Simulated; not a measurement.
Reactions of AlClH$_{7}$NSi$_{2}$ (`[NH2][AlH][SiH]([SiH3])Cl`).

Program: an electronic-structure code. Geometries: PBE0-D4/def2-TZVP. ΔE: electronic, gas phase. CCSD(T)/CBS is the MP2 limit (def2-TZVPP, def2-QZVPP) plus CCSD(T) − MP2 in def2-TZVPP, frozen cores. This one scheme is used for every species, atoms too. Open shells (•) are unrestricted, without spin–orbit coupling. Spin–orbit coupling would lower the free atoms: a little for Al, Cl, Si. One conformer a species, not always the lowest.

Q: Order these by ΔE at CCSD(T)/CBS, lowest first. (An estimate is asked.)
A. `[NH2][AlH][SiH]([SiH3])Cl` + H–F → `F[SiH]([SiH3])Cl` + `[NH2][AlH2]`
B. `[NH2][AlH][SiH]([SiH3])Cl` + `O[SiH2][SiH3]` → `[NH2][AlH][O][SiH2][SiH3]` + `[SiH3][SiH2]Cl`
C. `[NH2][AlH][SiH]([SiH3])Cl` → `[NH2][AlH][SiH3]` + `[SiH]Cl`
D. `[NH2][AlH][SiH]([SiH3])Cl` + `C[SiH2]Cl` → `[NH2][AlH][CH2][SiH2]Cl` + `[SiH3][SiH2]Cl`
E. `[NH2][AlH][SiH]([SiH3])Cl` + H₂ → `[AlH2][SiH]([SiH3])Cl` + NH₃
F. `[NH2][AlH][SiH]([SiH3])Cl` → Al• + Cl• + 7 H• + N• + 2 Si•
G. `[NH2][AlH][SiH]([SiH3])Cl` + `BF` → `[NH2][AlH][BH]F` + `[SiH3][SiH2]Cl`
H. `[NH2][AlH][SiH]([SiH3])Cl` + H₂O → `O[SiH]([SiH3])Cl` + `[NH2][AlH2]`

A: B (-154.1 kJ/mol), A (-120.2 kJ/mol), H (-83.7 kJ/mol), D (-7.2 kJ/mol), G (+52.8 kJ/mol), E (+84.3 kJ/mol), C (+199.0 kJ/mol), F (+3610.9 kJ/mol).

Largest T1 diagnostic: 0.018, for Al•.

Wall times of runs on species here (2 to 13 atoms): PBE0-D4/def2-TZVPP single point (18 runs), 0.05 to 6.5 s each on 2 to 4 threads; PBE0-D4/def2-TZVP vibrational analysis (15 runs), 0.15 s to 4.3 min each on 2 threads. They ran on various AMD EPYC, Arm Neoverse and Intel Xeon processors (where recorded). Some hosts were shared with other jobs. The program was a development build.
